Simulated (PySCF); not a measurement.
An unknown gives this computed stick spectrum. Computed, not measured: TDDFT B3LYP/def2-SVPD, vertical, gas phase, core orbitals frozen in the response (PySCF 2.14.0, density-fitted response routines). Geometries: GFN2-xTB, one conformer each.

| state | ν̃ (cm⁻¹) | f | main configurations (H = HOMO, L = LUMO) |
| --- | --- | --- | --- |
| S1 | 41720 | 0.0003 | H→L (98%) |
| S2 | 49630 | 0.0024 | H→L+1 (73%), H→L+2 (24%) |
| S3 | 51520 | 0.0094 | H→L+2 (68%), H→L+1 (22%) |
| S4 | 53750 | 0.0081 | H→L+4 (77%), H→L+3 (10%) |
| S5 | 55000 | 0.019 | H→L+3 (62%), H→L+4 (19%), H→L+5 (12%) |
| S6 | 55820 | 0.011 | H-1→L (85%), H→L+6 (9%) |
| S7 | 56430 | 0.016 | H→L+6 (54%), H→L+5 (31%), H-1→L (12%) |
| S8 | 57180 | 0.014 | H→L+5 (45%), H→L+6 (30%), H→L+3 (18%) |

Triplets computed (Tamm–Dancoff): 5.06, 5.95, 6.30 eV.

Orbital energies (eV): HOMO-3 -9.67, HOMO-2 -9.52, HOMO-1 -8.87, HOMO -6.91, LUMO -0.88, LUMO+1 0.18, LUMO+2 0.35.

Question: Which structure fits? All have the formula C2H8F3NSi2.
A. `N[SiH2]C[SiH2]C(F)(F)F`
B. `F[SiH2]C(F)(F)CN[SiH3]`
C. `[SiH2](N)[SiH2]CC(F)(F)F`
D. `FC(F)(F)[SiH2]N(C)[SiH3]`

Answer: B. Its S1, at 5.17 eV, is the lowest among the candidates; the nearest of the others has S1 at 5.59 eV. S1 is HOMO→LUMO (98%). Löwdin shares by element: HOMO nitrogen 53%, carbon 16%, silicon 10% or more (atoms not listed hold the other 21%); LUMO silicon 37% or more, hydrogen 22% or more, fluorine 10% or more (atoms not listed hold the other 32%). At the same level the other candidates give, for their lowest levels:
- `N[SiH2]C[SiH2]C(F)(F)F`: 6.13 eV (f 0.012); 6.59 eV (f 0.020); 7.13 eV (f 0.012); 7.34 eV (f 0.012); 7.50 eV (f 0.010); T1 5.86 eV; HOMO -7.40, LUMO -0.29 eV
- `CN([SiH3])[SiH2]C(F)(F)F`: 5.64 eV (f 0.000); 6.19 eV (f 0.008); 6.54 eV (f 0.031); 6.82 eV (f 0.008); 6.96 eV (f 0.003); T1 5.40 eV; HOMO -7.07, LUMO -0.35 eV
- `N[SiH2][SiH2]CC(F)(F)F`: 5.59 eV (f 0.006); 6.24 eV (f 0.004); 6.89 eV (f 0.011); 6.99 eV (f 0.011); 7.05 eV (f 0.063); T1 5.27 eV; HOMO -7.34, LUMO -0.66 eV

Shape of the structure used: `[F:1][SiH2:2][C:3]([F:4])([F:5])[CH2:6][NH:7][SiH3:8]`: F1–Si2–C3–F4 145°, Si2–C3–C6–N7 -59°, C3–C6–N7–Si8 -78°.

Timing: 4 timed runs behind this (TDDFT B3LYP/def2-SVPD; inputs of 16 atoms) needed 96 s to 1.9 min of wall time each, on one thread of Arm Neoverse N1. The hosts were shared, so the times are rough.
